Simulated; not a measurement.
Results of a calculation; reference values are marked as such.
Question: Successive ionisation energies (eV) of one element, from differences of total energies of ions in their ground configurations, starting at charge 22: 542.20, 691.57, 722.54, 753.37, 792.32, 824.30, 856.10, 1005.8, 1043.7, 1225.8, 1287.2, 1349.7, 1413.1, 1477.5, 1542.9, 1609.2, 1692.8, 1762.0, 1832.2, 1903.3, 1975.3, 2048.2. Code: a radial shooting solver on a logarithmic mesh with Libxc functionals. Model: scalar-relativistic Kohn-Sham, PBEsol, spin-polarised, spherical densities, finite nucleus; open shells are filled with parallel spins first (spin-orbit coupling, left out, can overturn this in heavy ions); Fermi nuclear charge, rms radius 5.6995 fm. Which element is it?

Answer: Protactinium (Z = 91). The first species listed is Pa22+ in [Xe] 4f14 5d1, the last Pa43+ in [Kr] 4d10 4f2.

Run times: 23 timed runs behind this needed 0.18 to 0.25 s of wall time each (median 0.19 s), on one thread (processor not recorded).
